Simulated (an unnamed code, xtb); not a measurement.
One start relaxed at several levels (xtb for GFN2-xTB, else the unnamed code in def2-TZVP; the unnamed code runs unrestricted): Ga(Me)(NH2), reference geometry (rough xTB geometry).

```xyz
8

Ga    -0.0042     1.0905     0.4765
C     -1.4284    -0.4706    -0.0251
H     -1.7530    -0.9804     0.8807
H     -0.9005    -1.1646    -0.6762
H     -2.2912    -0.0551    -0.5415
N      1.7467     0.6494    -0.1115
H      2.0690    -0.3124    -0.0198
H      2.5617     1.2433     0.0169
```
Charge 0, spin multiplicity 2.

Bonds are judged by distance (1.2 times the sum of covalent radii, 1.32 for bridging hydrogen, 1.5 where pieces are held stiffly; atoms across a flat four-ring of two O, N, S or halogen bridges, and doubly bridged s-block atoms, are not joined).

The multiplicity alone is fixed; the levels may sit in different spatial states.

```tsv
level	first stationary point	lowering from it (kcal/mol)	final structure	point group	C–Ga bonds (Å)	Ga–N bonds (Å)	C–H bonds (Å)	lowest mode (cm⁻¹)	rough cost (core-s, shared machine)
GFN2-xTB	minimum	0.0	same bonds, bent, 111°	C1	2.172	1.904	1.088 to 1.089	44	-
PBE	minimum	0.0	same bonds, bent, 117°	C1	2.018	1.853	1.098 to 1.100	30	200
PBE0	very flat minimum (lowest mode 19 cm⁻¹; its symmetry is not resolved)	0.0	(withheld)	C1	(withheld)	(withheld)	(withheld)	19	200
```

Task: Estimate the withheld PBE0 entries.

Result: 
- PBE0, final structure: same bonds, bent, 118°
- PBE0, C–Ga bonds (Å): 1.997
- PBE0, Ga–N bonds (Å): 1.833
- PBE0, C–H bonds (Å): 1.090 to 1.093

GFN2-xTB: This xTB method has no spin polarisation; the multiplicity only sets the occupations.
PBE, PBE0: At the end point <S²> = 0.75.
